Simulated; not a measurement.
## Energy profile

The step: CH₆O₃Si ([CH3][Si]([OH])([OH])[OH]) → SiH₂O₃ ([O][Si]([OH])[OH]) + CH₄; bonds formed: C2–H4; bonds broken: Si1–C2, O3–H4 (atoms numbered as in the saddle structure below).

```json
{"atom": "Si1", "x (Å)": "-0.4959", "y (Å)": "-0.6401", "z (Å)": "0.1121"}
{"atom": "C2", "x (Å)": "0.8477", "y (Å)": "0.8295", "z (Å)": "-0.6383"}
{"atom": "O3", "x (Å)": "0.1135", "y (Å)": "-1.7251", "z (Å)": "-0.8181"}
{"atom": "H4", "x (Å)": "0.7478", "y (Å)": "-0.4475", "z (Å)": "-0.9574"}
{"atom": "O5", "x (Å)": "-1.9196", "y (Å)": "0.0850", "z (Å)": "-0.1510"}
{"atom": "O6", "x (Å)": "-0.3028", "y (Å)": "-0.6723", "z (Å)": "1.7307"}
{"atom": "H7", "x (Å)": "0.9519", "y (Å)": "1.2649", "z (Å)": "0.3587"}
{"atom": "H8", "x (Å)": "0.2524", "y (Å)": "1.4734", "z (Å)": "-1.2812"}
{"atom": "H9", "x (Å)": "1.8679", "y (Å)": "0.7711", "z (Å)": "-1.0328"}
{"atom": "H10", "x (Å)": "-2.4043", "y (Å)": "0.3690", "z (Å)": "0.6266"}
{"atom": "H11", "x (Å)": "0.3413", "y (Å)": "-1.3080", "z (Å)": "2.0507"}
```

Electronic energies by CCSD(T) at an estimated basis limit (MP2 extrapolated from triple and quadruple zeta, plus CCSD(T) − MP2 in triple zeta), on PBE0-D4/def2-TZVP structures; CH$_{6}$O$_{3}$Si, singlet; no counterpoise correction. Program: an electronic-structure code. Basis: def2-TZVPP and def2-QZVPP. Cores are frozen in the correlated methods. Extrapolation: Hartree–Fock as exp(−7.88 √X), correlation as X^−2.97.

**Question.** Give the profile in kcal/mol, counted from the start structure. (An estimate is asked for; the value comes from the calculation.)

**Answer.** The calculation gives:
```csv
point,kcal/mol
start structure,0.00
saddle,65.68
end structure,41.45
"separated: SiH$_{2}$O$_{3}$ (linked as [O][Si]([OH])[OH]; Si1, O3, O5, O6, H10, H11; singlet) + CH$_{4}$ (C2, H4, H7, H8, H9; singlet)",43.46
```

No T1 diagnostic of these runs exceeds 0.016.

For scale, one of the runs: CCSD(T)/def2-TZVPP, 250 basis functions, launched by `dft run in.yaml --threads 8 --pin off --events-out ev --progress --plain --max-ram 19148MiB`. Time: 26 s of wall clock on 8 CPU threads of an Intel Xeon 6975P-C; the host was shared. Peak host memory: 6.2 GiB.
